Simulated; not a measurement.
Computed with B3LYP-D3(BJ)/def2-TZVP. The drawn structure C[N], methylnitrene, has a triplet ground state but was run here as a closed-shell singlet. In this run the bonds changed: a hydrogen moved from carbon to nitrogen, giving methanimine, CH2=NH. No frequencies were computed at this level; a stability line speaks of the orbitals, not of the geometry.

Input:
```yaml
crystal:
  periodic: [false, false, false]
  atoms:
    - { symbol: C, position_ang: [0.001031, -0.028559, 0.001517] }
    - { symbol: N, position_ang: [-0.047908, 1.31812, -0.070152] }
    - { symbol: H, position_ang: [0.939332, -0.420423, -0.430897] }
    - { symbol: H, position_ang: [-0.054505, -0.377858, 1.048332] }
    - { symbol: H, position_ang: [-0.83795, -0.49128, -0.548799] }
basis:
  gaussian: { orbitals: def2-tzvp }
hamiltonian:
  xc: b3lyp
  dispersion: d3bj
relax:
  max_steps: 150
```

Output:

```
[...]
relax step   2: F+E_penalty+E_count = -2572.23519739 eV  Δ(F+E_penalty+E_count) = -1.648e-1 eV  max|allowed force component| = 1.012e0 eV/Å  Δτ_max = 0.0536 Å  (57 SCF iters, accepted)
these checks for a lower state are left out or cut short: starts, cluster_reference, orbital_swaps, neighbouring_geometries, increment
467 factors; their error is unknown
mean field -2572.26701886 eV, -94.5290693980 hartree, gradient 1.4e-5 eV, S^2 0.000000; 0 other end points of the search recorded, 0 dependent functions left out
reference -2572.26721093 eV, -94.5290764562 hartree; 8, 8 occupied and 72, 72 virtual orbitals, 467 factors
relax step   3: F+E_penalty+E_count = -2572.34291221 eV  Δ(F+E_penalty+E_count) = -1.077e-1 eV  max|allowed force component| = 1.509e0 eV/Å  Δτ_max = 0.0909 Å  (39 SCF iters, accepted)
these checks for a lower state are left out or cut short: starts, cluster_reference, orbital_swaps, neighbouring_geometries, increment
467 factors; their error is unknown
mean field evaluation 96: about -2572.3524 eV, gradient 4.1e-3 eV
mean field -2572.35242403 eV, -94.5322079799 hartree, gradient 2.5e-5 eV, S^2 0.000000; 0 other end points of the search recorded, 0 dependent functions left out
reference -2572.35261629 eV, -94.5322150455 hartree; 8, 8 occupied and 72, 72 virtual orbitals, 467 factors
relax step   4: F+E_penalty+E_count = -2572.42826585 eV  Δ(F+E_penalty+E_count) = -8.535e-2 eV  max|allowed force component| = 2.021e0 eV/Å  Δτ_max = 0.1016 Å  (37 SCF iters, accepted)
these checks for a lower state are left out or cut short: starts, cluster_reference, orbital_swaps, neighbouring_geometries, increment
467 factors; their error is unknown
mean field -2572.53475237 eV, -94.5389084228 hartree, gradient 7.2e-6 eV, S^2 0.000000; 0 other end points of the search recorded, 0 dependent functions left out
reference -2572.53494380 eV, -94.5389154579 hartree; 8, 8 occupied and 72, 72 virtual orbitals, 467 factors
relax step   5: F+E_penalty+E_count = -2572.60909079 eV  Δ(F+E_penalty+E_count) = -1.808e-1 eV  max|allowed force component| = 2.732e0 eV/Å  Δτ_max = 0.1950 Å  (36 SCF iters, accepted)
these checks for a lower state are left out or cut short: starts, cluster_reference, orbital_swaps, neighbouring_geometries, increment
467 factors; their error is unknown
mean field -2572.53952331 eV, -94.5390837519 hartree, gradient 7.5e-6 eV, S^2 0.000000; 0 other end points of the search recorded, 0 dependent functions left out
reference -2572.53971195 eV, -94.5390906842 hartree; 8, 8 occupied and 72, 72 virtual orbitals, 467 factors
relax step   6: F+E_penalty+E_count = -2572.61332275 eV  Δ(F+E_penalty+E_count) = -4.232e-3 eV  max|allowed force component| = 3.078e0 eV/Å  Δτ_max = 0.1944 Å  (36 SCF iters, accepted)
these checks for a lower state are left out or cut short: starts, cluster_reference, orbital_swaps, neighbouring_geometries, increment
467 factors; their error is unknown
mean field -2572.87670639 eV, -94.5514750014 hartree, gradient 9.1e-6 eV, S^2 0.000000; 0 other end points of the search recorded, 0 dependent functions left out
reference -2572.87689565 eV, -94.5514819564 hartree; 8, 8 occupied and 72, 72 virtual orbitals, 467 factors
relax step   7: F+E_penalty+E_count = -2572.95626390 eV  Δ(F+E_penalty+E_count) = -3.429e-1 eV  max|allowed force component| = 3.916e0 eV/Å  Δτ_max = 0.1937 Å  (39 SCF iters, accepted)
these checks for a lower state are left out or cut short: starts, cluster_reference, orbital_swaps, neighbouring_geometries, increment
467 factors; their error is unknown
mean field evaluation 128: about -2573.3692 eV, gradient 3.5e-3 eV
mean field -2573.36918145 eV, -94.5695731259 hartree, gradient 7.8e-6 eV, S^2 0.000000; 0 other end points of the search recorded, 0 dependent functions left out
reference -2573.36936937 eV, -94.5695800321 hartree; 8, 8 occupied and 72, 72 virtual orbitals, 467 factors
relax step   8: F+E_penalty+E_count = -2573.44877303 eV  Δ(F+E_penalty+E_count) = -4.925e-1 eV  max|allowed force component| = 3.444e0 eV/Å  Δτ_max = 0.1956 Å  (37 SCF iters, accepted)
these checks for a lower state are left out or cut short: starts, cluster_reference, orbital_swaps, neighbouring_geometries, increment
467 factors; their error is unknown
mean field -2573.87489825 eV, -94.5881578758 hartree, gradient 6.9e-6 eV, S^2 0.000000; 0 other end points of the search recorded, 0 dependent functions left out
reference -2573.87508946 eV, -94.5881649026 hartree; 8, 8 occupied and 72, 72 virtual orbitals, 467 factors
relax step   9: F+E_penalty+E_count = -2573.95375842 eV  Δ(F+E_penalty+E_count) = -5.050e-1 eV  max|allowed force component| = 2.801e0 eV/Å  Δτ_max = 0.1954 Å  (37 SCF iters, accepted)
these checks for a lower state are left out or cut short: starts, cluster_reference, orbital_swaps, neighbouring_geometries, increment
467 factors; their error is unknown
mean field -2574.54511790 eV, -94.6127879934 hartree, gradient 6.9e-6 eV, S^2 0.000000; 0 other end points of the search recorded, 0 dependent functions left out
reference -2574.54530782 eV, -94.6127949731 hartree; 8, 8 occupied and 72, 72 virtual orbitals, 467 factors
relax step  10: F+E_penalty+E_count = -2574.62312058 eV  Δ(F+E_penalty+E_count) = -6.694e-1 eV  max|allowed force component| = 1.341e0 eV/Å  Δτ_max = 0.1927 Å  (36 SCF iters, accepted)
these checks for a lower state are left out or cut short: starts, cluster_reference, orbital_swaps, neighbouring_geometries, increment
467 factors; their error is unknown
mean field -2574.72064863 eV, -94.6192386289 hartree, gradient 7.2e-6 eV, S^2 0.000000; 0 other end points of the search recorded, 0 dependent functions left out
reference -2574.72084299 eV, -94.6192457713 hartree; 8, 8 occupied and 72, 72 virtual orbitals, 467 factors
relax step  11: F+E_penalty+E_count = -2574.79769132 eV  Δ(F+E_penalty+E_count) = -1.746e-1 eV  max|allowed force component| = 2.921e0 eV/Å  Δτ_max = 0.1987 Å  (37 SCF iters, accepted)
these checks for a lower state are left out or cut short: starts, cluster_reference, orbital_swaps, neighbouring_geometries, increment
467 factors; their error is unknown
mean field evaluation 160: about -2574.7898 eV, gradient 4.5e-3 eV
mean field -2574.78975626 eV, -94.6217782875 hartree, gradient 7.9e-6 eV, S^2 0.000000; 0 other end points of the search recorded, 0 dependent functions left out
reference -2574.78995058 eV, -94.6217854285 hartree; 8, 8 occupied and 72, 72 virtual orbitals, 467 factors
relax step  12: F+E_penalty+E_count = -2574.86663061 eV  Δ(F+E_penalty+E_count) = -6.894e-2 eV  max|allowed force component| = 1.662e0 eV/Å  Δτ_max = 0.1191 Å  (36 SCF iters, accepted)
these checks for a lower state are left out or cut short: starts, cluster_reference, orbital_swaps, neighbouring_geometries, increment
467 factors; their error is unknown
mean field -2575.36833073 eV, -94.6430405068 hartree, gradient 2.3e-5 eV, S^2 0.000000; 0 other end points of the search recorded, 0 dependent functions left out
reference -2575.36852246 eV, -94.6430475528 hartree; 8, 8 occupied and 72, 72 virtual orbitals, 467 factors
relax step  13: F+E_penalty+E_count = -2575.44612088 eV  Δ(F+E_penalty+E_count) = -5.795e-1 eV  max|allowed force component| = 1.596e0 eV/Å  Δτ_max = 0.1997 Å  (33 SCF iters, accepted)
these checks for a lower state are left out or cut short: starts, cluster_reference, orbital_swaps, neighbouring_geometries, increment
467 factors; their error is unknown
mean field -2575.74168999 eV, -94.6567612069 hartree, gradient 1.1e-5 eV, S^2 0.000000; 0 other end points of the search recorded, 0 dependent functions left out
reference -2575.74188186 eV, -94.6567682578 hartree; 8, 8 occupied and 72, 72 virtual orbitals, 467 factors
relax step  14: F+E_penalty+E_count = -2575.81994970 eV  Δ(F+E_penalty+E_count) = -3.738e-1 eV  max|allowed force component| = 2.612e0 eV/Å  Δτ_max = 0.1923 Å  (35 SCF iters, accepted)
these checks for a lower state are left out or cut short: starts, cluster_reference, orbital_swaps, neighbouring_geometries, increment
467 factors; their error is unknown
mean field -2576.02821386 eV, -94.6672907647 hartree, gradient 1.0e-5 eV, S^2 0.000000; 0 other end points of the search recorded, 0 dependent functions left out
reference -2576.02839930 eV, -94.6672975795 hartree; 8, 8 occupied and 72, 72 virtual orbitals, 467 factors
relax step  15: F+E_penalty+E_count = -2576.10699657 eV  Δ(F+E_penalty+E_count) = -2.870e-1 eV  max|allowed force component| = 1.359e0 eV/Å  Δτ_max = 0.1992 Å  (36 SCF iters, accepted)
these checks for a lower state are left out or cut short: starts, cluster_reference, orbital_swaps, neighbouring_geometries, increment
467 factors; their error is unknown
mean field evaluation 192: about -2576.0621 eV, gradient 1.4e-5 eV
mean field -2576.06211640 eV, -94.6685366600 hartree, gradient 1.4e-5 eV, S^2 0.000000; 0 other end points of the search recorded, 0 dependent functions left out
reference -2576.06229691 eV, -94.6685432937 hartree; 8, 8 occupied and 72, 72 virtual orbitals, 467 factors
relax step  16: F+E_penalty+E_count = -2576.14144320 eV  Δ(F+E_penalty+E_count) = -3.445e-2 eV  max|allowed force component| = 1.225e0 eV/Å  Δτ_max = 0.1401 Å  (27 SCF iters, accepted)
these checks for a lower state are left out or cut short: starts, cluster_reference, orbital_swaps, neighbouring_geometries, increment
467 factors; their error is unknown
mean field -2576.13320115 eV, -94.6711489766 hartree, gradient 1.1e-5 eV, S^2 0.000000; 0 other end points of the search recorded, 0 dependent functions left out
reference -2576.13338341 eV, -94.6711556744 hartree; 8, 8 occupied and 72, 72 virtual orbitals, 467 factors
relax step  17: F+E_penalty+E_count = -2576.21225151 eV  Δ(F+E_penalty+E_count) = -7.081e-2 eV  max|allowed force component| = 5.671e-1 eV/Å  Δτ_max = 0.0930 Å  (29 SCF iters, accepted)
these checks for a lower state are left out or cut short: starts, cluster_reference, orbital_swaps, neighbouring_geometries, increment
467 factors; their error is unknown
mean field -2576.11482414 eV, -94.6704736338 hartree, gradient 1.7e-5 eV, S^2 0.000000; 0 other end points of the search recorded, 0 dependent functions left out
reference -2576.11500593 eV, -94.6704803145 hartree; 8, 8 occupied and 72, 72 virtual orbitals, 467 factors
relax step  18: F+E_penalty+E_count = -2576.19391425 eV  Δ(F+E_penalty+E_count) = +1.834e-2 eV  max|allowed force component| = 5.130e-1 eV/Å  Δτ_max = 0.0770 Å  (29 SCF iters, rejected (line search))
these checks for a lower state are left out or cut short: starts, cluster_reference, orbital_swaps, neighbouring_geometries, increment
467 factors; their error is unknown
mean field -2576.14063177 eV, -94.6714220467 hartree, gradient 1.1e-5 eV, S^2 0.000000; 0 other end points of the search recorded, 0 dependent functions left out
reference -2576.14081312 eV, -94.6714287111 hartree; 8, 8 occupied and 72, 72 virtual orbitals, 467 factors
relax step  19: F+E_penalty+E_count = -2576.21975705 eV  Δ(F+E_penalty+E_count) = -7.506e-3 eV  max|allowed force component| = 2.744e-1 eV/Å  Δτ_max = 0.0296 Å  (30 SCF iters, accepted)
these checks for a lower state are left out or cut short: starts, cluster_reference, orbital_swaps, neighbouring_geometries, increment
467 factors; their error is unknown
mean field -2576.14819981 eV, -94.6717001669 hartree, gradient 1.1e-5 eV, S^2 0.000000; 0 other end points of the search recorded, 0 dependent functions left out
reference -2576.14838115 eV, -94.6717068310 hartree; 8, 8 occupied and 72, 72 virtual orbitals, 467 factors
relax step  20: F+E_penalty+E_count = -2576.22727465 eV  Δ(F+E_penalty+E_count) = -7.518e-3 eV  max|allowed force component| = 5.818e-2 eV/Å  Δτ_max = 0.0223 Å  (30 SCF iters, accepted)
these checks for a lower state are left out or cut short: starts, cluster_reference, orbital_swaps, neighbouring_geometries, increment
467 factors; their error is unknown
mean field evaluation 224: about -2576.1482 eV, gradient 3.6e-1 eV
mean field -2576.14835920 eV, -94.6717060244 hartree, gradient 1.1e-5 eV, S^2 0.000000; 0 other end points of the search recorded, 0 dependent functions left out
reference -2576.14854065 eV, -94.6717126927 hartree; 8, 8 occupied and 72, 72 virtual orbitals, 467 factors
relax step  21: F+E_penalty+E_count = -2576.22743076 eV  Δ(F+E_penalty+E_count) = -1.561e-4 eV  max|allowed force component| = 2.297e-2 eV/Å  Δτ_max = 0.0026 Å  (30 SCF iters, accepted)
these checks for a lower state are left out or cut short: starts, cluster_reference, orbital_swaps, neighbouring_geometries, increment
467 factors; their error is unknown
mean field -2576.14836818 eV, -94.6717063547 hartree, gradient 1.1e-5 eV, S^2 0.000000; 0 other end points of the search recorded, 0 dependent functions left out
reference -2576.14854961 eV, -94.6717130220 hartree; 8, 8 occupied and 72, 72 virtual orbitals, 467 factors
relax step  22: F+E_penalty+E_count = -2576.22743833 eV  Δ(F+E_penalty+E_count) = -7.573e-6 eV  max|allowed force component| = 1.686e-3 eV/Å  Δτ_max = 0.0003 Å  (31 SCF iters, accepted)
467 factors; their error is unknown
mean field -2576.14836818 eV, -94.6717063547 hartree, gradient 1.1e-5 eV, S^2 0.000000; 1 other end points of the search recorded, 0 dependent functions left out
reference -2576.14854961 eV, -94.6717130220 hartree; 8, 8 occupied and 72, 72 virtual orbitals, 467 factors
Total energy: -2576.22761976 eV, -94.6746187964 hartree
Atom 0 at     0.323546    -0.183057     0.124918 Å, force    -0.001686     0.000324     0.001129 eV/Å
Atom 1 at    -0.369247     0.398281    -0.756933 Å, force     0.000340     0.000107    -0.000660 eV/Å
Atom 2 at     1.317246    -0.545417    -0.139883 Å, force    -0.000966     0.000583    -0.000451 eV/Å
Atom 3 at     0.004081    -0.358562     1.157372 Å, force     0.000858    -0.000360     0.000048 eV/Å
Atom 4 at    -1.275627     0.688756    -0.385472 Å, force     0.001454    -0.000653    -0.000065 eV/Å
Dipole moment:    -0.050503    -0.101613     0.402878 e Å
```

Cost: about 22 core-seconds (a rough figure).
